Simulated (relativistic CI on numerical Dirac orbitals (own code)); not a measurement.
# Line list: Electric-dipole lines, Cm⁹²⁺

These numbers are calculated, not measured: Dirac-Coulomb-Breit CI, separate exchange-only KLI orbitals for each configuration, model QED (radiative potential, 1s self-energy scaled to tabulated hydrogen-like ionisation energies), unscaled Slater integrals (own radial code, finite nucleus).

Configurations in the expansion (outside the closed core 1s2): 2s², 2s2p, 2p², 2p3s, 2p3p, 2s3s, 2s3p, 2s3d, 2s4s, 2s4p, 2s4d, 2s4f, 3s², 3s3p, 3p². Levels of other configurations are missing.

```
λ vac (Å)           Lower           Upper   A (s⁻¹)  E lower (eV)  E upper (eV)
   0.4422   2s2p ³P°1 [3]   2s4d ³D2 [42]  1.86e+15         324.8       28362.4
   0.5359   2s2p ³P°2 [5]   2s4d ³D3 [43]  1.60e+15        5378.7       28515.6
   0.5535   2s2p ³P°2 [5]   2p3p ³D3 [35]  1.17e+15        5378.7       27777.8
   0.5613   2s2p ³P°0 [2]   2s3d ³D1 [21]  3.37e+15         283.7       22371.9
   0.5622   2s2p ³P°1 [3]   2s3d ³D2 [22]  5.15e+15         324.8       22376.4
   0.5930   2s2p ³P°2 [5]   2p3p ³P1 [30]  2.13e+15        5378.7       26285.3
   0.5931   2s2p ³P°2 [5]   2p3p ³D2 [29]  1.29e+15        5378.7       26284.9
   0.5957     2s² ¹S0 [1]  2s3p ³P°1 [13]  1.68e+15           0.0       20813.8
   0.5968   2s2p ³P°1 [3]   2p3p ³D1 [17]  1.74e+15         324.8       21100.3
   0.7144   2s2p ³P°2 [5]   2s3d ³D3 [25]  4.88e+15        5378.7       22734.6
   0.7188   2s2p ¹P°1 [6]   2s3d ¹D2 [26]  4.29e+15        5509.6       22759.2
   1.6425  2s3p ³P°1 [13]   2s4d ³D2 [42]  3.73e+14       20813.8       28362.4
   2.0041  2s3p ³P°2 [19]   2s4d ³D3 [43]  5.18e+14       22329.1       28515.6
   2.0048  2s3p ¹P°1 [20]   2s4d ¹D2 [44]  4.71e+14       22339.4       28523.7
   2.0144   2s3d ³D1 [21]  2s4f ³F°2 [46]  9.19e+14       22371.9       28526.8
   2.0163   2s3d ³D2 [22]  2s4f ³F°3 [45]  1.01e+15       22376.4       28525.7
   2.1143   2s3d ³D3 [25]  2s4f ³F°4 [47]  1.03e+15       22734.6       28598.7
   2.1224   2s3d ¹D2 [26]  2s4f ¹F°3 [48]  9.57e+14       22759.2       28600.8
   2.2368   2s2p ³P°2 [5]     2p² ³P2 [9]  1.46e+14        5378.7       10921.7
   2.2503     2s² ¹S0 [1]   2s2p ¹P°1 [6]  1.91e+14           0.0        5509.6
   2.2580   2s2p ³P°1 [3]     2p² ¹D2 [8]  1.40e+14         324.8        5815.5
   2.2592   2s3s ³S1 [11]  2p3s ³P°2 [27]  1.40e+14       20690.8       26178.6
   2.2755  2s3p ³P°2 [19]   2p3p ³D3 [35]  1.41e+14       22329.1       27777.8
   2.2909   2s2p ¹P°1 [6]     2p² ³P2 [9]  1.37e+14        5509.6       10921.7
   7.5677   2s3s ³S1 [11]  2s3p ³P°2 [19]  2.35e+13       20690.8       22329.1
   7.6741  2p3s ³P°1 [16]   2p3p ³D2 [23]  2.18e+13       21033.4       22649.0
   7.7528  2p3s ³P°2 [27]   2p3p ³D3 [35]  2.22e+13       26178.6       27777.8
   7.9342  2s3p ³P°1 [13]   2s3d ³D2 [22]  1.38e+13       20813.8       22376.4
   18.303   2s4s ³S1 [31]  2s4p ³P°2 [39]  5.71e+12       27666.3       28343.8
   19.142  2s4p ³P°1 [33]   2s4d ³D2 [42]  4.32e+12       27714.7       28362.4
```

Terms are leading LS components. Brackets give the number of a level in order of energy, since labels repeat. The list gives strong lines, with weight on those to low levels, without lines whose two gauges differ by over a factor of 2.5, among the lowest 48 of 58 levels, so that lines to higher ones, which can be the strongest, are missing. Levels whose partners in the same complex of configurations lie outside the list can be far off, and so can their lines. Rates are taken at the computed energies, electric ones in the length gauge.

At this charge energies of transitions that change n are usually good to better than 1 %, and those within a shell (Δn = 0) to a few per cent.

LS names give the leading component of a level, which can be under half, so a name can repeat, a term be missing and a line seem to break the LS rules.

Timing: the calculation behind this took 0.91 s on one thread (processor not recorded).
